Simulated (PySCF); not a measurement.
# SMILES FB(/C=C/C=C)F, C4H5BF2

Cartesian coordinates in Å; atom numbers follow the order of the lines, from 1:
```xyz
12

C    -2.280   -0.623    0.358
C    -1.318    0.075   -0.263
C     0.096   -0.103    0.004
C     1.095    0.571   -0.608
B     2.572    0.296   -0.269
F     3.563    0.932   -0.872
F     2.920   -0.599    0.644
H    -3.338   -0.469    0.132
H    -2.034   -1.375    1.114
H    -1.589    0.823   -1.017
H     0.354   -0.850    0.766
H     0.838    1.318   -1.367
```

Method: quadratic response wB97X-D/def2-SVPD first hyperpolarisability, Taylor convention, gas phase in PySCF 2.14.0. Geometry: PBE0-D3(BJ)/def2-SVP.

**Question.** Give the tensor of the second harmonic β(−2ω;ω,ω) at 1907 nm in the axes of these coordinates.

**Answer.** In au, Taylor convention; rows are the first index (the induced dipole):
```tsv
	xx	yy	zz	xy	xz	yz
x	-351.8	+27.8	+29.8	-22.7	-0.1	-18.8
y	-26.1	+2.7	+1.0	+27.0	-18.1	-1.4
z	+3.1	-1.4	+1.1	-17.9	+29.2	+0.9
```
Norm of βᵢ = ⅓ Σⱼ (βᵢⱼⱼ + βⱼᵢⱼ + βⱼⱼᵢ): 295.8 au, hyper-Rayleigh value 138.8 au.

Timing: the PySCF run behind this (12 atoms in its input) took 40 s (wall time) on one thread of Arm Neoverse N1, with a peak memory of 0.66 GiB. The host was shared with other jobs.
